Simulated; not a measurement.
Reaction (redistribution): `O[Si](O)(O)[O][AlH][F]` + `BC(B)=C` → `B[C](=C)[AlH][F]` + `BO[Si](O)(O)O`

Program: an electronic-structure code. Geometries: PBE0-D4/def2-TZVP. ΔE: electronic, gas phase. CBS: MP2 limit from def2 TZ/QZ plus the TZ coupled-cluster correction, frozen cores. Functionals use def2-TZVPP. Each species was taken in one conformer, which may not be the lowest.

| species | r2SCAN-D4 energy (Eh) |
| --- | --- |
| `O[Si](O)(O)[O][AlH][F]` | -935.40340 |
| `BC(B)=C` | -129.40195 |
| `B[C](=C)[AlH][F]` | -446.32204 |
| `BO[Si](O)(O)O` | -618.46869 |

Task: Work out ΔE.

Result: ΔE = (-446.32204) + (-618.46869) − (-935.40340) − (-129.40195) = 0.01462 Eh = +0.40 eV. CCSD(T)/CBS gives +0.44 eV.

Largest T1 diagnostic among the species: 0.012.

In def2-TZVPP, CCSD(T) changes the Hartree–Fock value by −0.10 eV (the triples alone add −0.03 eV) and MP2 changes it by −0.07 eV. From PBE to PBE0 (25 % exact exchange), in def2-TZVPP and without D4, ΔE moves by +0.06 eV. Leaving LDA and LC-ωPBE aside and taking each functional with its dispersion term where it has one, the values, not all of them listed here, spread over 0.15 eV, from PBE-D4 to BHLYP-D4. LDA lies −0.04 eV from PBE without D4.

Wall-clock times of runs on species here: PBE0-D4/def2-TZVP vibrational analysis (4 runs), 78 s to 3 min each. They ran on 2 to 4 threads of various AMD EPYC, Arm Neoverse and Intel Xeon processors, plus one NVIDIA H100 GPU for one of the runs. Shared hosts and GPUs; development build.
